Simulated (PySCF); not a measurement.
Magnetic shielding above rings: a mixed set.

NICS = −σ at a ghost point: NICS(0) at the centroid of the ring atoms, NICS(1) 1 Å to either side along the normal of their mean plane, zz for the tensor component along that normal. Level: GIAO PBE0/pcSseg-1 (PySCF, non-relativistic, gas phase) on the GFN2-xTB geometries, one conformer each. Atom numbers follow the mapped SMILES.

Question: Order these rings by mean NICS(1)zz, lowest (most negative) first (ppm).
A. ring C2–O3–C4–C6 in `[CH3:1][C@H:2]1[O:3][C:4]([SiH3:5])=[C:6]1[SiH2:7][F:8]`
B. ring P4–C6–C7–C8–C9 in `[PH2:1][CH2:2][CH2:3][P@:4]1(=[S:5])[CH:6]=[CH:7][CH2:8][CH2:9]1`
C. ring C2–C3–C4–C5–C9 in `[F:1][C@@:2]12[CH:3]=[CH:4][C@H:5]3[CH:6]=[CH:7][C@@H:8]1[C@@H:9]23`
D. ring C3–C4–S5–C6–N9 in `[CH:1]#[C:2][c:3]1[cH:4][s:5][c:6]([C:7]#[N:8])[n+:9]1[CH3:10]` (charge +1)
E. ring Si4–O5–Si6–O7–Si8–O9 in `[CH3:1][CH2:2][NH:3][SiH:4]1[O:5][SiH2:6][O:7][SiH2:8][O:9]1`
F. ring S2–C3–C4–C5–C6 in `[CH3:1][S@+:2]1[CH2:3][CH2:4][CH2:5][C@@H:6]1[CH2:7][C:8]#[N:9]` (charge +1)
G. ring C2–C3–C4–C5–C6–C10 in `[CH3:1][c:2]1[cH:3][cH:4][cH:5][c:6]2[s:7][n:8][n:9][c:10]12`

Answer: G (-28.6), D (-24.4), C (-8.9), F (-5.7), B (-2.7), A (0.0), E (3.3).

```
                            SMILES                                                        ring  NICS(0)  NICS(1)  NICS(1)zz  HOMA  rms pucker (Å)  ring atoms with four or more neighbours
                    Cc1cccc2snnc12            6-membered carbocycle; formal bonds all aromatic     -9.3    -11.6      -28.6  0.94            0.00                                        0
               C#Cc1csc(C#N)[n+]1C     5-membered ring with N and S; formal bonds all aromatic    -13.8    -11.1      -24.4  0.92            0.00                                        0
F[C@@]12C=C[C@H]3C=C[C@@H]1[C@H]32      5-membered carbocycle; formal bonds 1 double, 4 single     -9.3     -6.9       -8.9     –            0.08                                        3
             C[S@+]1CCC[C@@H]1CC#N             5-membered ring with S; formal bonds all single     -7.8     -4.6       -5.7     –            0.19                                        4
                PCC[P@]1(=S)C=CCC1     5-membered ring with P; formal bonds 1 double, 4 single     -2.8     -3.3       -2.7     –            0.09                                        3
       C[C@H]1OC([SiH3])=C1[SiH2]F     4-membered ring with O; formal bonds 1 double, 3 single      0.8     -2.0        0.0     –            0.00                                        1
         CCN[SiH]1O[SiH2]O[SiH2]O1  6-membered ring with 3 O and 3 Si; formal bonds all single     -2.4     -0.1        3.3     –            0.03                                        3
```

NICS(0) gives another order. The isotropic NICS(1) gives the same order. HOMA uses Krygowski's 1993 parameters; it is left out where a ring has a four-coordinate atom, a triple bond, no multiple bond or a kind of bond without parameters. NICS(1) and NICS(1)zz are means over the two faces.

Timing: 7 timed runs behind this (PBE0/pcSseg-1 NMR shielding; inputs of 15 to 21 atoms) needed 36 s to 2.5 min of wall time each (median 60 s), on one thread of various Arm Neoverse and Intel Xeon processors (where recorded). Some machines were shared, so the times are rough.
